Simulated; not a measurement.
Values are calculated unless marked as measured or tabulated.
Exchange energies: the exact (Fock) value of the Kohn-Sham orbitals and density-functional approximations, as 100 (|E| - |E exact|)/|E exact|, negative where the magnitude is too small. Species: Po+ [Hg] 6p3; Ga3+ [Ar] 3d10; Ba2+ [Xe]; Mt4+ [Rn] 5f14 6d5; Cu [Ar] 3d10 4s1. Code: a radial shooting solver on a logarithmic mesh with Libxc functionals. Model: non-relativistic Kohn-Sham, exchange-only LDA, spin-polarised, spherical densities, point nucleus. Every spin shell is full or empty, so the densities are truly spherical. Functionals are evaluated on that one density, not self-consistently.

| functional | Po+ | Ga3+ | Ba2+ | Mt4+ | Cu |
|---|---|---|---|---|---|
| exact (hartree) | -372.797 | -72.6511 | -188.708 | -568.525 | -65.4144 |
| LDA | -3.74 | -5.77 | -4.65 | -3.32 | -5.59 |
| B88 | +0.04 | +0.23 | +0.02 | +0.03 | +0.58 |
| PBEsol | -1.78 | -2.51 | -2.19 | -1.60 | -2.24 |
| PW86 | -0.43 | +0.27 | -0.25 | -0.51 | +0.70 |
| OPTX | +1.93 | +0.94 | +1.33 | +2.23 | +1.14 |
| AM05 | -3.55 | -5.22 | -4.35 | -3.17 | -5.05 |
| SOGGA | -1.79 | -2.53 | -2.20 | -1.61 | -2.26 |
| B86b | -0.03 | +0.24 | -0.02 | -0.05 | +0.61 |
| G96 | +0.45 | +0.48 | +0.36 | +0.46 | +0.80 |
| EV93 | -0.55 | +0.35 | -0.39 | -0.60 | +0.73 |
| TPSS | -0.46 | +0.13 | -0.33 | -0.52 | +0.49 |
| revTPSS | -0.92 | -0.60 | -0.94 | -0.90 | -0.26 |
| MS2 | -0.69 | -0.25 | -0.62 | -0.70 | +0.10 |
| Tao-Mo | -0.85 | -0.47 | -0.83 | -0.84 | -0.09 |
| MVS | +0.05 | +0.13 | +0.05 | +0.01 | +0.33 |

Cost: 5 timed runs behind this took 0.12 to 0.26 s of wall time each (median 0.17 s), on one thread (processor not recorded).
